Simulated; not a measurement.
`[CH3][GeH]([CH3])[Cl]` + CH₄ → `[CH3][GeH]([CH3])[CH3]` + HCl at 700 K and 1 bar (formal exchange of groups at a Ge–Cl bond).

Program: an electronic-structure code. Geometries: PBE0-D4/def2-TZVP. ΔE: electronic, gas phase. CCSD(T)/CBS is the MP2 limit (def2-TZVPP, def2-QZVPP) plus CCSD(T) − MP2 in def2-TZVPP, frozen cores. This one scheme is used for every species. For Ge outer-core shells are correlated without core-valence functions, which leaves a few kJ/mol of doubt a bond. Scalar relativity is left out up to krypton.

| species | CCSD(T)/CBS energy (Eh) | H − E (kJ/mol) | S (J/(mol·K)) |
| --- | --- | --- | --- |
| `[CH3][GeH]([CH3])[Cl]` | -2616.27253 | 295.7 | 470.8 |
| CH₄ | -40.46206 | 145.9 | 224.0 |
| `[CH3][GeH]([CH3])[CH3]` | -2196.31324 | 399.5 | 488.7 |
| HCl | -460.38127 | 38.4 | 211.8 |

H − E and S are ideal-gas, rigid-rotor, harmonic terms from PBE0-D4/def2-TZVP. 1 Eh = 2625.50 kJ/mol, R = 8.31446 J/(mol·K).

**Question.** By hand: ΔE, ΔH, ΔS and ΔG.

**Answer.** ΔE = (-2196.31324) + (-460.38127) − (-2616.27253) − (-40.46206) = 0.04008 Eh = 105.2 kJ/mol. Δ(H − E) = 399.5 + 38.4 − 295.7 − 145.9 = -3.7, so ΔH = 101.5 kJ/mol. ΔS = 488.7 + 211.8 − 470.8 − 224.0 = 5.7 J/(mol·K). ΔG = 101.5 − 700 × (5.7)/1000 = 97.5 kJ/mol.

**Question.** By hand: the equilibrium constant, and the temperature at which ΔG would vanish if ΔH and ΔS stayed fixed.

**Answer.** log₁₀ K = −ΔG/(RT ln 10) = -7.3. ΔG = 0 at ΔH/ΔS = 17807 K, far beyond where these terms or the molecules hold.

The number of gas molecules stays the same, so ΔS is small and ΔH decides. A doubt of 5 kJ/mol in ΔE shifts log₁₀ K by 0.4 here. These are equilibria of isolated gas molecules and say nothing of rates. Largest T1 diagnostic: 0.009 (customary marks: 0.02 for closed shells, 0.045 for open ones).

Wall-clock times of runs on species here (2 to 14 atoms): PBE0-D4/def2-TZVPP single point (4 runs), 0.2 to 3.1 s each on 2 to 4 threads; PBE0-D4/def2-TZVP relaxation (4 runs), 0.65 to 15 s each on 2 to 4 threads; MP2/def2-QZVPP single point (2 runs), 22 to 23 s each on 4 threads; CCSD(T)/def2-TZVPP single point (4 runs), 0.25 s to 2.8 min each on 2 to 4 threads. They ran on Arm Neoverse V2 or Intel Xeon Platinum 8488C (where recorded). Some hosts were shared with other jobs. The program was a development build.
